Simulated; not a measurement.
All-electron atom: Ba3+ in [Kr] 4d10 5s2 5p5 (the NIST ground configuration). Method: scalar-relativistic Kohn-Sham, PBE, spin-polarised, spherical densities, finite nucleus; open shells are filled with parallel spins first (spin-orbit coupling, left out, can overturn this in heavy ions); Fermi nuclear charge, rms radius 4.8378 fm; computed with a radial shooting solver on a logarithmic mesh with Libxc functionals.

Normalised radial functions P(r) = r R(r), r in bohr:

r         5s down    5p up
0.003138   0.0785   0.0045
0.003595   0.0863   0.0056
0.004152   0.0950   0.0072
0.004757   0.1034   0.0091
0.005494   0.1123   0.0117
0.006294   0.1205   0.0147
0.007211   0.1281   0.0185
0.008328   0.1351   0.0235
0.009541   0.1401   0.0293
0.01102    0.1430   0.0369
0.01262    0.1426   0.0456
0.01458    0.1380   0.0566
0.0167     0.1287   0.0689
0.01914    0.1137   0.0832
0.0221     0.0907   0.1004
0.02532    0.0618   0.1184
0.02924    0.0236   0.1386
0.0335    -0.0191   0.1579
0.03869   -0.0693   0.1769
0.04433   -0.1184   0.1916
0.05079   -0.1649   0.2005
0.05865   -0.2052   0.2003
0.0672    -0.2278   0.1877
0.0776    -0.2280   0.1580
0.08891   -0.1997   0.1124
0.1027    -0.1365   0.0457
0.1176    -0.0476  -0.0317
0.1348     0.0615  -0.1163
0.1557     0.1820  -0.2019
0.1783     0.2786  -0.2647
0.2059     0.3359  -0.2950
0.2359     0.3261  -0.2760
0.2725     0.2360  -0.1979
0.3122     0.0818  -0.0734
0.3577    -0.1142   0.0839
0.4131    -0.3207   0.2551
0.4732    -0.4626   0.3845
0.5465    -0.5062   0.4486
0.6262    -0.4201   0.4149
0.7231    -0.2006   0.2737
0.8285     0.0897   0.0587
0.9492     0.4026  -0.2002
1.096      0.6908  -0.4733
1.256      0.8721  -0.6864
1.45       0.9408  -0.8290
1.662      0.8920  -0.8680
1.919      0.7488  -0.8109
2.199      0.5690  -0.6859
2.519      0.3881  -0.5255
2.909      0.2290  -0.3554
3.333      0.1229  -0.2204
3.849      0.0547  -0.1168
4.41       0.0217  -0.0557
5.093      0.0067  -0.0215
5.835      0.0018  -0.0073

5s down: eigenvalue -57.372 eV, 4 radial nodes at r = 0.0316, 0.125, 0.331, 0.796 bohr, <r> = 1.60 bohr, 90 % of the charge inside 2.29 bohr. 5p up: eigenvalue -42.557 eV, 3 radial nodes at r = 0.112, 0.333, 0.856 bohr, <r> = 1.83 bohr, 90 % of the charge inside 2.64 bohr.

Time and hardware: the calculation behind this took 0.27 s on one thread (processor not recorded).
